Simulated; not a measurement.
B11P11H28 rod of 4 cages (charge 0, multiplicity 1)

Method: PBE-D3(BJ)/def2-SVP.

The HOMO is -4.97 eV. The dipole moment is 22.25 D and the LUMO is -2.46 eV. The HOMO–LUMO gap comes out as 2.51 eV and the vertical ionisation energy (Delta-SCF) is 6.87 eV. The total energy is -4041.9404 Ha. The cost is roughly 60 core-minutes.

```xyz
50

B      0.5383    -1.7368    -0.6073
P     -0.6264    -2.8578     0.4980
P     -0.5818    -0.5818    -1.7622
P      1.6645    -0.5728     0.4834
B     -1.7439    -4.0485    -0.5864
B     -1.7286    -1.7285    -2.8899
B     -1.7547    -1.7547     1.6766
B     -1.7368     0.5383    -0.6073
B      0.5484     0.5484    -2.9059
B      0.5523     0.5523     1.6729
B      2.8459     0.5558    -0.6125
P     -2.8180    -2.8180    -1.6796
P     -2.8578    -0.6264     0.4980
P     -0.6075    -0.6075     2.7287
P     -0.5728     1.6645     0.4834
P      1.6542     1.6542    -1.7331
B     -4.0485    -1.7438    -0.5864
B      0.5558     2.8459    -0.6125
P      1.6883     1.6883     2.7531
P      3.9049     1.6910     0.5465
B      2.8667     2.8667     1.7241
P      1.6910     3.9049     0.5465
H      1.2965    -2.4148    -1.2858
H      0.2166    -3.6162     1.3804
H      2.5134    -1.3012     1.3910
H     -0.9795    -4.7074    -1.2830
H     -2.4437    -4.6890     0.1911
H     -0.9657    -2.4309    -3.5456
H     -2.4309    -0.9656    -3.5456
H     -2.4310    -2.4310     2.4356
H     -2.4148     1.2965    -1.2858
H      1.3206    -0.1490    -3.5519
H     -0.1490     1.3206    -3.5519
H      3.5743    -0.1468    -1.2935
H     -3.6517    -3.6516    -2.4899
H     -3.6162     0.2166     1.3804
H     -1.3086     0.2365     3.6536
H      0.2365    -1.3086     3.6536
H     -1.3012     2.5134     1.3910
H      2.5324     2.5323    -2.4553
H     -4.7074    -0.9795    -1.2830
H     -4.6890    -2.4436     0.1911
H     -0.1468     3.5743    -1.2935
H      0.9299     2.4820     3.6719
H      2.4820     0.9299     3.6719
H      4.8305     0.9709     1.3673
H      4.8147     2.5235    -0.1780
H      3.5599     3.5599     2.4468
H      0.9709     4.8305     1.3673
H      2.5235     4.8147    -0.1780
```
